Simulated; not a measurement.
Reactions of CH$_{7}$AlBFSi, SMILES `[BH2][Al]([CH3])[SiH2]F`.

Computed with an electronic-structure code on PBE0-D4/def2-TZVP structures; ΔE is electronic, products minus reactants. CCSD(T)/CBS adds triple-zeta CCSD(T) − MP2 to the extrapolated MP2 energy (def2 sets, frozen cores). This one scheme is used for every species. Double bonds are as drawn, so ΔE can hold a change between cis and trans. DFT in def2-TZVPP. B3LYP here is the variant with VWN-RPA as its local correlation; programs differ in this. For Br outer-core shells are correlated without core-valence functions, which leaves a few kJ/mol of doubt a bond. Scalar relativity is left out up to krypton. Each species was taken in one conformer, which may not be the lowest. Close contacts that the SMILES don't draw, and that count in the energies: O···B 1.81 Å in `BC(O)(F)Cl`.

```tsv
reaction	B3LYP-D4 (kcal/mol)	ωB97X-V (kcal/mol)	r2SCAN-D4 (kcal/mol)	CCSD(T)/CBS(def2) (kcal/mol)
`[BH2][Al]([CH3])[SiH2]F` → `CB(F)[SiH2][AlH2]`	-13.7	-13.8	-15.2	-12.1
`[BH2][Al]([CH3])[SiH2]F` + `COB(O)Cl` → `BB(Cl)OC` + `[CH3][Al]([OH])[SiH2]F`	-8.0	-7.0	-7.5	-7.5
`[BH2][Al]([CH3])[SiH2]F` + CH₄ → `[BH2][Al]([CH3])[CH3]` + `F[SiH3]`	2.3	1.5	2.5	0.9
`[BH2][Al]([CH3])[SiH2]F` + NH₃ → `[CH3][Al]([NH2])[SiH2]F` + BH₃	-29.8	-29.3	-28.7	-29.5
`[BH2][Al]([CH3])[SiH2]F` + `[OH][AlH2]` → `[BH2][Al]([CH3])[O][AlH2]` + `F[SiH3]`	-39.9	-39.5	-38.7	-40.3
`[BH2][Al]([CH3])[SiH2]F` + `F/C=C/Br` → `B/C(Br)=C\F` + `[CH3][AlH][SiH2]F`	-16.0	-15.3	-16.1	-15.1
`[BH2][Al]([CH3])[SiH2]F` + `N[SiH](F)F` → `F[SiH2]N[SiH](F)F` + `[BH2][AlH][CH3]`	-18.1	-18.7	-17.6	-19.2
`[BH2][Al]([CH3])[SiH2]F` + H₂ → `[BH2][AlH][CH3]` + `F[SiH3]`	-4.6	-5.6	-3.2	-5.1
`[BH2][Al]([CH3])[SiH2]F` + NH₃ → `[BH2][Al]([CH3])[NH2]` + `F[SiH3]`	-23.1	-23.3	-22.3	-24.0
`[BH2][Al]([CH3])[SiH2]F` + `OC(O)(F)Cl` → `[CH3][Al]([OH])[SiH2]F` + `BC(O)(F)Cl`	-45.1	-43.3	-45.0	-45.6
```

Largest T1 diagnostic: 0.014, for `CB(F)[SiH2][AlH2]`.

Wall times of runs on species here (2 to 12 atoms): PBE0-D4/def2-TZVPP single point (23 runs), 0.05 to 4.3 s each on 2 to 4 threads; r2SCAN-D4/def2-TZVPP single point (23 runs), 0.2 to 6.5 s each on 2 to 4 threads; PBE0-D4/def2-TZVP relaxation (23 runs), 0.15 s to 3.2 min each on 2 to 4 threads, plus one NVIDIA H100 GPU for one of the runs; CCSD(T)/def2-TZVPP single point (23 runs), 0.1 s to 7.2 min each on 2 to 4 threads, plus one NVIDIA H100 GPU for 2 of the runs. They ran on various AMD EPYC, Arm Neoverse and Intel Xeon processors (where recorded). Some hosts and some GPUs were shared with other jobs. The program was a development build.
